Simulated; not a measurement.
# A basis-limit estimate, worked out

An elementary step of CH7BFN, singlet (CH₅N ([CH3][NH2]) + BH₂F ([BH2][F]) → CH₆BN ([BH2][NH][CH3]) + HF; bonds formed: F2–H5; dative contacts that become bonds: B1–N6; bonds broken: B1–F2, H5–N6). “Start” is the structure reached by relaxing down from the saddle towards the reactants; PBE0-D4/def2-TZVP structures. The saddle:

B1  (-0.334, -0.033, -1.229)
F2  (-1.771, -1.003, -0.624)
H3  (0.426, -0.885, -1.579)
H4  (-0.844, 0.713, -2.008)
H5  (-1.306, -0.401, 0.137)
N6  (-0.201, 0.451, 0.182)
C7  (0.906, 0.028, 1.030)
H8  (-0.460, 1.415, 0.336)
H9  (1.079, -1.038, 0.882)
H10  (1.832, 0.558, 0.789)
H11  (0.673, 0.196, 2.084)
(Å)

Basis: def2-TZVPP and def2-QZVPP; cores frozen in the correlated methods.

Energies in eV:

| quantity | saddle | start |
| --- | --- | --- |
| Hartree–Fock, triple zeta (X = 3) | -6002.69937 | -6004.61319 |
| Hartree–Fock, quadruple zeta (X = 4) | -6002.98008 | -6004.89754 |
| MP2 correlation, X = 3 | -21.48970 | -21.10697 |
| MP2 correlation, X = 4 | -23.08473 | -22.69553 |
| CCSD(T) correlation, X = 3 | -23.14396 | -22.80920 |

(1) Work out the barrier at the basis limit: extrapolate Hartree–Fock as E(X) = E∞ + A exp(−7.88 √X) and the MP2 correlation as E(X) = E∞ + B X^−2.97 (the exponents that Neese and Valeev fitted for def2-TZVPP and QZVPP), then add CCSD(T) − MP2 in triple zeta.

No T1 diagnostic of these runs exceeds 0.012.

Answers

(1) Each step is linear, so take the differences first (saddle − start): Hartree–Fock 1.91382 (X = 3) and 1.91746 (X = 4); MP2 correlation -0.38273 and -0.38920; CCSD(T) correlation -0.33476.
Two points give E∞ = E(4) + w [E(4) − E(3)], with w = 1/(exp(7.88 (2 − √3)) − 1) = 0.1377 for Hartree–Fock and w = 1/((4/3)^2.97 − 1) = 0.7407 for the correlation.
Hartree–Fock: 1.91746 + 0.1377 × 0.00364 = 1.9180 eV.
MP2 correlation: -0.38920 + 0.7407 × (-0.00647) = -0.3940 eV.
CCSD(T) − MP2: -0.33476 − (-0.38273) = 0.0480 eV.
Sum: 1.9180 + (-0.3940) + 0.0480 = 1.5720 eV, or 36.25 kcal/mol. Plain CCSD(T) in triple zeta gives 1.5791 eV, so the larger basis shifts the result by -0.0071 eV.

The step is the kind of exchange with an N–H group that builds nitride films in atomic layer and chemical vapour deposition.

Labels in which every atom is bracketed show which atoms are joined, not bond orders.

For scale, one of the runs: CCSD(T)/def2-TZVPP, 222 basis functions, launched by `dft run in.yaml --threads 4 --pin off --events-out ev --progress --plain --max-ram 9574MiB`. The run took 69 s on 4 CPU threads of an Arm Neoverse V1 (shared host), with 3.7 GiB of host memory at its peak.
